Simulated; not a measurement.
A barrier at the coupled-cluster level

Start structure (CH₆GeO₂, singlet), relaxed at PBE0-D4/def2-TZVP:

```xyz
10
angstrom
Ge -0.8266 0.9145 -0.0620
O -0.0337 -0.2887 0.9688
C 0.5529 -1.4203 0.3662
O 0.3646 1.6542 -1.1517
H 1.0215 2.1758 -0.6848
H -1.4025 1.9343 0.9274
H -1.8249 0.2405 -1.0119
H -0.1768 -2.0040 -0.2106
H 0.9471 -2.0587 1.1600
H 1.3785 -1.1476 -0.3012
```

The step: CH₆GeO₂ ([CH3][O][GeH2][OH]) → GeH₂O ([O][GeH2]) + CH₄O ([CH3][OH]) (still joined by a long Ge–O bond); bonds formed: O2–H5; bonds broken: O4–H5; bonds weakened to dative contacts: Ge1–O2. Program: an electronic-structure code. Basis: def2-TZVPP and def2-QZVPP. Cores are frozen in the correlated methods. Filled d shells of the heavier atoms are correlated. The def2 sets are not built for correlating such inner shells, so the correlated values are less sure here. Extrapolation: Hartree–Fock as exp(−7.88 √X), correlation as X^−2.97. Energies below are by CCSD(T) at an estimated basis limit (MP2 extrapolated from triple and quadruple zeta, plus CCSD(T) − MP2 in triple zeta).

Q: What are the electronic barrier and the energy of the step, from the start structure to the end structure? (Judge from chemistry; the value comes from the calculation.)

A: The calculation gives: Barrier 1.993 eV; step energy 1.895 eV (uphill); reverse barrier, their difference, 0.098 eV. Barrier and step energy count from the start structure, the reverse barrier from the end structure.

The saddle point: One imaginary mode of 561i cm⁻¹.
```tsv
pair	start (Å)	saddle (Å)	end (Å)
O2–H5	3.15	1.08	0.98
Ge1–O2	1.77	2.01	2.12
O4–H5	0.96	1.51	2.09
```

Zero-point energy (harmonic, PBE0-D4): ZPE is 1.953 eV at the start and 1.876 eV at the saddle, so the barrier goes from 1.993 to 1.916 eV.

First-order rate constant out of the start structure at 298 K by transition-state theory, with harmonic vibrational free energies alone and no tunnelling: ΔA‡ = 1.942 eV, so k = (kB T/h) exp(−ΔA‡/kB T) ≈ 10^-20 s⁻¹ (an order of magnitude at best: rotation, the number of equivalent paths and anharmonicity are left out).

No T1 diagnostic of these runs exceeds 0.017.

Labels in which every atom is bracketed show which atoms are joined, not bond orders.

For scale, one of the runs: CCSD(T)/def2-TZVPP, 225 basis functions, launched by `dft run in.yaml --threads 4 --pin off --events-out ev --progress --plain --max-ram 9574MiB`. Hardware: 4 CPU threads of an Intel Xeon, shared host. Wall time 3 min; peak host memory 3.9 GiB.
